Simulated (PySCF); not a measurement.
Isomers of C5H10FPSi, mass 148.027 u with the commonest isotopes. Computed with PBE0/pcSseg-1 in PySCF (dipole) on a GFN2-xTB geometry, gas phase. One conformer each, none proved a minimum here; rigid rotors.

**Question.** Order these by rotational constant B, largest first.
A. `[CH3:1][C:2]#[C:3][Si@H:4]([PH2:5])[CH2:6][CH2:7][F:8]` with C3–Si4–P5–H 55° and -38°, C3–Si4–C6–C7 -175°, Si4–C6–C7–F8 62°
B. `[CH3:1][P:2]1[CH2:3][CH2:4][C:5]([F:6])=[C:7]1[SiH3:8]` with C1–P2–C3–C4 82°, P2–C3–C4–C5 16°, C3–C4–C5–F6 169°, C1–P2–C7–C5 -91°
C. `[CH3:1][C@@H:2]1[CH:3]=[C:4]([F:5])[Si@@H:6]([PH2:7])[CH2:8]1` with C4–Si6–P7–H -166° and -73°, C1–C2–C3–C4 -103°, C3–C4–Si6–P7 -123°, C4–Si6–C8–C2 18°, C1–C2–C8–Si6 97°

**Answer.** B (1316 MHz), C (990.4 MHz), A (673.2 MHz).

**Question.** Order these by rotational constant C, largest first.
A. `[CH3:1][C:2]#[C:3][Si@H:4]([PH2:5])[CH2:6][CH2:7][F:8]` with C3–Si4–P5–H 55° and -38°, C3–Si4–C6–C7 -175°, Si4–C6–C7–F8 62°
B. `[CH3:1][C@@H:2]1[CH:3]=[C:4]([F:5])[Si@@H:6]([PH2:7])[CH2:8]1` with C4–Si6–P7–H -166° and -73°, C1–C2–C3–C4 -103°, C3–C4–Si6–P7 -123°, C4–Si6–C8–C2 18°, C1–C2–C8–Si6 97°
C. `[CH3:1][P:2]1[CH2:3][CH2:4][C:5]([F:6])=[C:7]1[SiH3:8]` with C1–P2–C3–C4 82°, P2–C3–C4–C5 16°, C3–C4–C5–F6 169°, C1–P2–C7–C5 -91°

**Answer.** C (864.9 MHz), B (746.3 MHz), A (531.8 MHz).

**Question.** Order these by dipole moment, largest first.
A. `[CH3:1][P:2]1[CH2:3][CH2:4][C:5]([F:6])=[C:7]1[SiH3:8]` with C1–P2–C3–C4 82°, P2–C3–C4–C5 16°, C3–C4–C5–F6 169°, C1–P2–C7–C5 -91°
B. `[CH3:1][C:2]#[C:3][Si@H:4]([PH2:5])[CH2:6][CH2:7][F:8]` with C3–Si4–P5–H 55° and -38°, C3–Si4–C6–C7 -175°, Si4–C6–C7–F8 62°
C. `[CH3:1][C@@H:2]1[CH:3]=[C:4]([F:5])[Si@@H:6]([PH2:7])[CH2:8]1` with C4–Si6–P7–H -166° and -73°, C1–C2–C3–C4 -103°, C3–C4–Si6–P7 -123°, C4–Si6–C8–C2 18°, C1–C2–C8–Si6 97°

**Answer.** B (3.33 D), C (2.10 D), A (1.93 D).

```tsv
SMILES	point group	Ia (u·Å²)	Ib (u·Å²)	Ic (u·Å²)	κ	μa (D)	μb (D)	μc (D)
CP1CCC(F)=C1[SiH3]	C1	298.90	383.96	584.33	0.09	1.67	0.64	0.72
C[C@@H]1C=C(F)[Si@@H](P)C1	C1	242.78	510.26	677.15	-0.63	0.96	1.79	0.55
CC#C[Si@H](P)CCF	C1	277.45	750.76	950.28	-0.78	2.75	0.36	1.84
```

Time and hardware: 3 timed runs behind this (PBE0/pcSseg-1 NMR shielding; inputs of 18 atoms) took 33 to 48 s of wall time each, on one thread of Arm Neoverse V1 or Arm Neoverse V2. The hosts were shared with other jobs.
